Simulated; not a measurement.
A nudged elastic band was laid between two geometries of C₃H₅BSi (10 atoms, charge 0, multiplicity 1).

These are results of UKS PBE-D4/def2-SVP, not measurements.

| Item | Value |
| --- | --- |
| movable images | 5 |
| climbing image | yes |
| spring | 5.0 eV/Å² |
| optimiser | quadratic models (default) |
| start path | through a guess of the saddle point |
| force threshold | 0.05 eV/Å |
| iteration limit | 60 |
| end points | relaxed |

First end point:

```xyz
10
Properties=species:S:1:pos:R:3
B -0.864 0.404 -0.865
C -0.604 -0.920 -1.365
C 0.200 -0.750 -0.236
C 1.066 -0.838 0.817
Si 0.381 0.807 1.001
H -1.455 1.451 -0.972
H -0.762 -1.727 -2.085
H 1.721 -1.642 1.166
H -0.715 1.120 1.978
H 1.115 2.042 0.565
```

Last end point:

```xyz
10
Properties=species:S:1:pos:R:3
B -0.826 0.504 -0.731
C -0.447 -0.959 -0.825
C 0.565 -1.367 0.126
C 1.218 -0.201 0.373
Si 0.105 1.248 0.889
H -1.219 1.190 -1.655
H -0.625 -1.599 -1.713
H 0.882 -2.388 0.402
H -0.321 0.918 2.292
H 0.750 2.602 0.845
```

**Question.** Which bonds break or form, and what moves?

**Answer.** Bonds broken: B1–C3, C3–Si5, C4–H8. Bonds formed: C3–H8.

**Question.** What energy profile does the band end with?

**Answer.** The forces met the threshold. The highest image is number 4 of 0 to 6, 2.54 eV above the first end and 1.53 eV above the last; the last end lies 1.01 eV above the first. Neighbouring images differ by up to 1.5 eV, so the band resolves the path poorly. A vibrational analysis at the climbing image gives one clearly imaginary mode, 1052i cm⁻¹: a first-order saddle point. The orbitals were unrestricted but ended closed-shell.

```csv
image,path coordinate (Å),energy (eV),B1–C3 (Å),C3–Si5 (Å),C4–H8 (Å)
0,0.00,0.00,1.69,2.00,1.09
1,0.60,0.10,1.79,2.07,1.10
2,1.21,0.28,2.03,2.20,1.10
3,1.81,1.08,2.12,2.25,1.15
4,2.41,2.54,2.32,2.40,1.56
5,3.17,1.26,2.44,2.59,2.11
6,3.92,1.01,2.48,2.76,2.21
```

**Question.** What is the geometry of the highest image?

**Answer.** 
```xyz
10
Properties=species:S:1:pos:R:3
B -0.779 0.568 -0.931
C -0.413 -0.896 -1.060
C 0.650 -1.088 -0.160
C 1.572 -0.438 0.528
Si 0.268 1.092 0.766
H -1.667 1.148 -1.525
H -0.950 -1.702 -1.580
H 0.808 -1.762 0.846
H -0.473 0.697 2.016
H 1.067 2.329 1.102
```

The run took 4.1 min on 2 threads of AMD EPYC 7R43 64-Core Processor (Zen 3), on a shared host, peak memory 0.27 GiB.
